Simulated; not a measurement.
Task: Th64+, configuration [Ar] 3d8. Calculated with a radial shooting solver on a logarithmic mesh with Libxc functionals: scalar-relativistic Kohn-Sham, LB94 model potential, spin-polarised, spherical densities, finite nucleus; open shells are filled with parallel spins first (spin-orbit coupling, left out, can overturn this in heavy ions); Fermi nuclear charge, rms radius 5.7848 fm. Some entries of the table are withheld. Estimate them.

orbital  occ.  eigenvalue (eV)  <r^2> (bohr^2)
1s down     1        -114597.7       0.0002777
1s up       1        -114597.3       0.0002777
2s up       1        -24719.33        0.004132
2s down     1        -24718.29        0.004129
2p up       3        -21407.02             (1)
2p down     3        -21406.35             (2)
3s up       1        -9088.828         0.02528
3s down     1        -9076.403         0.02530
3p up       3        -8150.025             (3)
3p down     3        -8137.908             (4)
3d up       5        -7367.203             (5)
3d down     3        -7354.901             (6)

Result: 
(1) 2p up <r^2> (bohr^2): 0.003641
(2) 2p down <r^2> (bohr^2): 0.003638
(3) 3p up <r^2> (bohr^2): 0.02638
(4) 3p down <r^2> (bohr^2): 0.02641
(5) 3d up <r^2> (bohr^2): 0.02139
(6) 3d down <r^2> (bohr^2): 0.02140

Cost: the calculation behind this took 0.13 s of wall time on one thread (processor not recorded).
